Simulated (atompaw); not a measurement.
PBE PAW (atompaw) dataset for Se (Z = 34), scalar-relativistic all-electron reference.

The input file (atompaw 4.2.0.5):

```
Se 34
GGA-PBE scalarrelativistic loggrid 1500 logderivrange -13 5 451
4 4 3 0 0 0
4 0 1
4 1 5
0 0 0
c
c
c
v
c
v
v
v
2
1.75 1.35 1.35 1.55
y
-0.85
n
n
y
0.05
n
modrrkj vanderbiltortho besselshape
3 -0.5 troulliermartins
1.75
1.75
1.00
0.95
0.80
0.80
PWSCFOUT
UPFDX 0.0125d0 UPFXMIN -7.d0 UPFZMESH 34.d0
END
```

Command:

```bash
atompaw < Se.input > Se.log
```

Output (summary file):

```
[... start of the log left out ...]
   Valence                  :     -716.04071996789480

 PAW parameters:
       lmax =            2
         rc =    1.7623285095318639
        irc =         1049
   rc_shape =    1.3557405981982429
    rc_vloc =    1.3557405981982429
    rc_core =    1.5522783379763911
   Vloc: Norm-conserving Troullier-Martins with l= 3;e=  -5.0000E-01
   Projector type: modified RKKJ projectors + Vanderbilt ortho.
   Bessel compensation charge shape zeroed at   1.3557E+00

 Number of basis functions     6
 No.   n  nodes  l      Energy         Cp coeff         Occ
  1    4    3    0   -0.1331296E+01 -0.7197270E+01  0.1000000E+01
  2  999    4    0   -0.8500000E+00 -0.6518068E+01  0.0000000E+00
  3    3    1    1   -0.1136344E+02  0.1622919E+01  0.6000000E+01
  4    4    2    1   -0.5238632E+00  0.3164020E+02  0.5000000E+01
  5    3    0    2   -0.4021572E+01  0.1623413E+00  0.1000000E+02
  6  999    1    2    0.5000000E-01  0.3343724E-02  0.0000000E+00

 Eigenvalues of overlap operator (in the basis of projectors):
    1       -2.16248747E-02
    2       -4.99512253E-03
    3        2.85322388E+00
    4        7.25063745E+00
    5        1.00856668E+02
    6        9.57609676E+05

The overlap operator has at least one negative eigenvalue!
It might be not positive definite...
Program is stopping.
This probably means that your projectors are too similar
or that your PAW basis is incomplete.
Advice: try to change your input parameters (f.i. : reference energies).
```

The run stopped because the overlap operator built from these waves and projectors is not positive definite.

The run took about 12 s on one core of a shared server CPU.
